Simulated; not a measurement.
Reactions of `[SiH3]COCS`.

Program: an electronic-structure code. Geometries: PBE0-D4/def2-TZVP. ΔE: electronic, gas phase. CCSD(T)/CBS is the MP2 limit (def2-TZVPP, def2-QZVPP) plus CCSD(T) − MP2 in def2-TZVPP, frozen cores. This one scheme is used for every species. Each species was taken in one conformer, which may not be the lowest.

Q: Order these by ΔE at CCSD(T)/CBS, lowest first. (Estimate.)
A. `[SiH3]COCS` + H₂O → `OCOC[SiH3]` + H₂S
B. `[SiH3]COCS` → `CSC(O)[SiH3]`
C. `[SiH3]COCS` → `CO[SiH](C)S`
D. `[SiH3]COCS` + `[NH2][Al]([OH])[SH]` → `[NH2][Al]([SH])[O][SiH3]` + `COCS`
E. `[SiH3]COCS` → `CO[SiH2]CS`
F. `[SiH3]COCS` + `[SiH3]C#CS` → `[SiH3]C#CS[SiH3]` + `COCS`
G. `[SiH3]COCS` + `N=C([SiH3])Cl` → `N=C(Cl)[SiH2][SiH3]` + `COCS`
H. `[SiH3]COCS` + `CC(F)(F)[SiH3]` → `CC(F)([SiH3])[SiH3]` + `FCOCS`

A: C (-301.3 kJ/mol), E (-170.7 kJ/mol), D (-127.7 kJ/mol), F (-76.7 kJ/mol), B (-28.6 kJ/mol), G (-10.8 kJ/mol), H (+12.1 kJ/mol), A (+20.2 kJ/mol).

Largest T1 diagnostic: 0.014, for `N=C(Cl)[SiH2][SiH3]`.

Wall times of runs on species here: CCSD(T)/def2-TZVPP single point (17 runs), 0.3 s to 12 min each. They ran on 2 to 4 threads of various AMD EPYC, Arm Neoverse and Intel Xeon processors (where recorded), plus one NVIDIA H100 GPU for 2 of the runs. Some shared hosts and GPUs; development build.
